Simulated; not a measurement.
Reactions of `C#CSB[SiH2]C`.

Isolated molecules relaxed with PBE0-D4/def2-TZVP; ΔE leaves out vibrations. CBS: MP2 limit from def2 TZ/QZ plus the TZ coupled-cluster correction, frozen cores. This one scheme is used for every species. Functionals use def2-TZVPP. def2 core potentials past Kr. For Ge, Sb outer-core shells are correlated without core-valence functions, which leaves a few kJ/mol of doubt a bond. Scalar relativity is left out up to krypton. One conformer a species, not always the lowest.

| reaction | CCSD(T)/CBS(def2) (kcal/mol) |
| --- | --- |
| `C#CSB[SiH2]C` + `N[SiH3]` → `C#CN[SiH3]` + `C[SiH2]BS` | -5.2 |
| `C#CSB[SiH2]C` + H₂O → `C[SiH2]BO` + `C#CS` | -13.8 |
| `C#CSB[SiH2]C` + `C[SiH2]S[SiH3]` → `C[SiH2]B[SiH3]` + `C#CSS[SiH2]C` | 43.7 |
| `C#CSB[SiH2]C` + `[NH2][AlH2]` → `C[SiH2]B[NH][AlH2]` + `C#CS` | ? |
| `C#CSB[SiH2]C` + H₂ → `BSC#C` + `C[SiH3]` | -6.0 |
| `C#CSB[SiH2]C` + `OCO` → `C[SiH2]OCO` + `BSC#C` | -23.0 |
| `C#CSB[SiH2]C` + `[GeH3][SbH2]` → `C#[C][GeH2][SbH2]` + `C[SiH2]BS` | -22.9 |
| `C#CSB[SiH2]C` + `[NH2][AlH2]` → `C[SiH2][NH][AlH2]` + `BSC#C` | -15.2 |
| `C#CSB[SiH2]C` + `N[SiH2]F` → `C[SiH2]N[SiH2]F` + `BSC#C` | ? |
| `C#CSB[SiH2]C` + `O[SiH3]` → `C[SiH2]BO[SiH3]` + `C#CS` | ? |

Problem. Fill in the missing values. (Estimate.)

Solution. The program gave: `C#CSB[SiH2]C` + `[NH2][AlH2]` → `C[SiH2]B[NH][AlH2]` + `C#CS`: -9.6 kcal/mol; `C#CSB[SiH2]C` + `N[SiH2]F` → `C[SiH2]N[SiH2]F` + `BSC#C`: -15.6 kcal/mol; `C#CSB[SiH2]C` + `O[SiH3]` → `C[SiH2]BO[SiH3]` + `C#CS`: -13.2 kcal/mol.

Largest T1 diagnostic: 0.014, for `C[SiH2]BS`.

Wall times of runs on species here (2 to 14 atoms): PBE0-D4/def2-TZVPP single point (24 runs), 0.05 to 6 s each on 2 to 4 threads, plus one NVIDIA H100 GPU for one of the runs; PBE0-D4/def2-TZVP vibrational analysis (16 runs), 0.15 s to 4.9 min each on 2 to 4 threads. They ran on various AMD EPYC, Arm Neoverse and Intel Xeon processors (where recorded). Some hosts and some GPUs were shared, and the program was a development build.
